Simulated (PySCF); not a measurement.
## Broadened absorption spectrum of Sn(iPr)Me3

Sn(iPr)Me3, C6H16Sn.
Bonds: Sn1–C2, Sn1–C12, Sn1–C16, Sn1–C20, C2–C3, C2–C4. Hydrogens: H5 on C2; H6, H7, H8 on C3; H9, H10, H11 on C4; H13, H14, H15 on C12; H17, H18, H19 on C16; H21, H22, H23 on C20.

The calculation used PySCF, TDDFT B3LYP/def2-SVPD, vertical, gas phase, core orbitals frozen in the response, def2 core potentials past Kr. Isolated species at its PBE0-D3(BJ)/def2-SVP geometry, gas phase. Spin–orbit coupling is left out.

Broadening: Gaussians 0.3 eV wide at half height, area fixed by f = 4.319×10⁻⁹ ∫ε dν̃. The width is an assumption, not a result. The curve ends short of the highest state used, and states not computed would add to its high-energy end.

λ (nm), ε (L mol⁻¹ cm⁻¹) and a bar:
```
    182.5       6595 ############
    183.3       8535 ################
    184.2      10838 ####################
    185.0      12803 ########################
    185.8      14484 ###########################
    186.7      15803 #############################
    187.5      16314 ##############################
    188.3      16139 ##############################
    189.1      15306 ############################
    190.0      13722 #########################
    190.8      11923 ######################
    191.6       9954 ##################
    192.4       7990 ###############
    193.3       5961 ###########
    194.1       4415 ########
    194.9       3154 ######
    195.7       2175 ####
    196.6       1377 ###
    197.4        891 ##
    198.2        567 #
    199.0        366 #
    199.9        246 
    200.7        209 
    201.5        220 
    202.4        279 #
    203.2        366 #
    204.0        481 #
    204.8        617 #
    205.7        788 #
    206.5        945 ##
    207.3       1096 ##
    208.1       1229 ##
    209.0       1343 ##
    209.8       1405 ###
    210.6       1424 ###
    211.4       1399 ###
    212.3       1324 ##
    213.1       1221 ##
    213.9       1095 ##
    214.7        955 ##
    215.6        792 #
    216.4        652 #
    217.2        522 #
    218.1        395 #
    218.9        300 #
    219.7        223 
    220.5        161 
    221.4        109 
    222.2         75 
    223.0         51 
    223.8         34 
    224.7         21 
    225.5         13 
    226.3          8 
    227.1          5 
    228.0          3
```

Question: Where are the band maxima, and which computed states make them?

Answer: 211 nm (5.89 eV), ε about 1400, made up of S1 (100%); 188 nm (6.61 eV), ε about 16000, made up of S2 (17%), S3 (39%) and S4 (37%) (ε in L mol⁻¹ cm⁻¹; maxima over ε = 5, shares over 10%). The states used: S1 5.89 eV (f 0.016); S2 6.54 eV (f 0.036); S3 6.61 eV (f 0.070); S4 6.61 eV (f 0.067); S5 6.67 eV (f 0.0001); S6 6.74 eV (f 0.023); S7 7.31 eV (f 0.040); S8 7.32 eV (f 0.013); S9 7.39 eV (f 0.027).

Question: Coming from long wavelengths, where does ε first pass 100 L mol⁻¹ cm⁻¹?

Answer: At about 222 nm (5.60 eV), 0.29 eV below S1.

Question: On this curve, what absorbance would a 10⁻⁵ mol/L sample give at 222 nm over a 1 cm path?

Answer: 222 nm is 5.585 eV, where ε is about 83 L mol⁻¹ cm⁻¹, so A = ε c l ≈ 0.00083 (Beer–Lambert, with the gas-phase spectrum and the assumed width).

Question: What would ε be at 6.61 eV, the highest of these maxima, with half the width (0.15 eV)?

Answer: About 28600 L mol⁻¹ cm⁻¹ against 16300, a factor of about 1.8; a lone state at its own centre would give exactly 2.

Run time: the TDDFT B3LYP/def2-SVPD run behind this (23 atoms in its input) took 3.3 min on one thread of AMD EPYC, with a peak memory of 1.4 GiB. The host was shared with other jobs, which can slow a run.
